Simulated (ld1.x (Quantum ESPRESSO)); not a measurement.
Pseudopotential generation for samarium (Sm): TM, PBE, scalar-relativistic.

Sm (Z = 62), norm-conserving Troullier–Martins (Kleinman–Bylander form), made with ld1.x (Quantum ESPRESSO) 7.5 (PBE, scalar-relativistic). Core [Kr] 4d10, reference 4f6 5s2 5p6 5d0 6s0 6p0 (charge +2). Waves: 5p (bound): rc 2.04 bohr; 5d (bound, empty): rc 2.85 bohr; 4f (bound): rc 1.30 bohr; 5s (bound): rc 2.50 bohr. Local part: the s channel. Core correction: a·sin(br)/r model core inside 1.10 bohr.

All-electron outer shells of the reference configuration (PBE, scalar-relativistic, ld1.x):

| shell | level (eV) | outermost node (bohr) | outermost maximum (bohr) |
| --- | --- | --- | --- |
| 4p | -260.69 | 0.30 | 0.56 |
| 4d | -142.03 | 0.28 | 0.59 |
| 5s | -56.65 | 0.69 | 1.27 |
| 5p | -36.53 | 0.74 | 1.43 |
| 4f | -15.71 | – | 0.61 |
| 6s | -13.78 | 1.68 | 3.23 |
| 5d | -13.62 | 0.83 | 2.03 |
| 6p | -9.81 | 1.98 | 3.90 |

Q: Estimate the cutoffs (Ry, on a coarse ladder) from which the occupation-weighted sum of valence levels, in a spherical-Bessel basis at the reference potential, stays within 10 and 1 mRy of its value at 400 Ry.

A: 230 Ry and over 300 Ry.

Q: Does the potential have ghost states?

A: No extra level below or beside the all-electron valence levels (p, d, f, s tested).

Q: Which valence shell sets the plane-wave cutoff?

A: 4f: its level needs 230 Ry to come within 1 mRy, against 30 Ry for 5p.

Its largest configuration-test error is +2735 meV (4f5 5s2 5p6 5d1 6s1 6p0), which is poor. 5 of 7 tests not solved or not reliable. Not counted: 4f6 5s2 5p6 5d0 6s0 6p2 (pseudo-atom not self-consistent, printed error -2107 eV); 4f6 5s2 5p6 5d0 6s2 6p0 (pseudo-atom not self-consistent, printed error -2105 eV); 4f5 5s2 5p6 5d1 6s2 6p0 (pseudo-atom not self-consistent, printed error -2096 eV); 2 more.

The calculation behind this needed 10 s of wall time on one thread (processor not recorded).
